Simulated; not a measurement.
Consider the redistribution: `F[SiH]1CN1` + `CO[SiH2][GeH3]` → `[GeH3][SiH]1CN1` + `CO[SiH2]F`.

Computed with an electronic-structure code on PBE0-D4/def2-TZVP structures; ΔE is electronic, products minus reactants. CCSD(T)/CBS adds triple-zeta CCSD(T) − MP2 to the extrapolated MP2 energy (def2 sets, frozen cores). Functionals use def2-TZVPP. B3LYP here is the variant with VWN-RPA as its local correlation; programs differ in this. For Ge outer-core shells are correlated without core-valence functions, which leaves a few kJ/mol of doubt a bond. Scalar relativity is left out up to krypton. One conformer a species, not always the lowest.

```csv
level,ΔE (kJ/mol),difference from CCSD(T)/CBS
PBE-D4,-25.8,2.4
B3LYP-D4,-24.5,3.7
ωB97X-V,-23.6,4.6
ωB97M-V,-24.1,4.1
B2PLYP,-27.4,0.8
PBE,-26.6,1.6
HF/def2-TZVPP,-24.2,4.0
CCSD/def2-TZVPP,-27.4,0.8
CCSD(T)/def2-TZVPP,-29.0,-0.8
HF/def2-QZVPP,-24.5,3.7
CCSD(T)/CBS,-28.2,0
```

Largest T1 diagnostic among the species: 0.013.

In def2-TZVPP, CCSD(T) changes the Hartree–Fock value by −4.8 kJ/mol (the triples alone add −1.6 kJ/mol) and MP2 changes it by −6.3 kJ/mol.

CCSD(T)/CBS has its own doubt, a few kJ/mol and more with outer-core shells, so smaller differences from it don't rank the levels.

Wall times of runs on species here (8 to 12 atoms): PBE-D4/def2-TZVPP single point (4 runs), 2.1 to 3 s each; CCSD(T)/def2-TZVPP single point (4 runs), 45 s to 3.8 min each. They ran on 2 to 4 threads of Arm Neoverse V1 or Arm Neoverse V2 (where recorded). Some hosts were shared, so the times are rough. The program was a development build.
